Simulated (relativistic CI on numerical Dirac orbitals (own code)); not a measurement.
Sensitivity of the levels of Po44+ to α

Computed by Dirac-Coulomb-Breit CI, separate exchange-only KLI orbitals for each configuration, derivatives by finite differences, unscaled Slater integrals, QED left out (own radial code, finite nucleus).

Configurations in the expansion (outside the closed core [Ar] 3d10 4s2): 4p⁶4d⁴, 4p⁶4d³4f, 4p⁵4d⁵, 4p⁶4d²4f², 4p⁶4d²5s². Levels of other configurations are missing.

With x = (α/α₀)² − 1 an excitation energy changes as ω = ω₀ + qx; K = 2q/ω₀ is the relative enhancement. Terms are leading LS components, so labels can repeat.

Lowest level 4p⁶4d⁴ ³P0.

```
     Level  ω₀ (cm⁻¹)  q (cm⁻¹)     K
4p⁶4d⁴ ⁵D1     252850    295500  2.34
4p⁶4d⁴ ³F4     305795    293600  1.92
4p⁶4d⁴ ⁵D2     313655    306000  1.95
4p⁶4d⁴ ³F3     327333    302100  1.85
4p⁶4d⁴ ⁵D0     540995    588900  2.18
4p⁶4d⁴ ⁵D2     543333    579000  2.13
4p⁶4d⁴ ³H4     556664    590100  2.12
4p⁶4d⁴ ⁵D3     561986    590200   2.1
4p⁶4d⁴ ³H5     581883    586000  2.01
4p⁶4d⁴ ³D1     596031    594300  1.99
4p⁶4d⁴ ¹I6     596990    585800  1.96
4p⁶4d⁴ ³F3     610830    584100  1.91
4p⁶4d⁴ ³G4     615871    589600  1.91
4p⁶4d⁴ ³F2     619602    590700  1.91
4p⁶4d⁴ ³F2     665348    591700  1.78
4p⁶4d⁴ ³F4     687390    594300  1.73
4p⁶4d⁴ ¹D2     734040    602600  1.64
4p⁶4d⁴ ³P0     792899    624400  1.58
4p⁶4d⁴ ⁵D4     845747    878500  2.08
4p⁶4d⁴ ³F3     849286    878700  2.07
4p⁶4d⁴ ³D1     868093    878700  2.02
4p⁶4d⁴ ³G5     877977    883500  2.01
4p⁶4d⁴ ³H6     883171    881300     2
```

At this charge energies of transitions that change n are usually good to better than 1 %, and those within a shell (Δn = 0) to a few per cent.
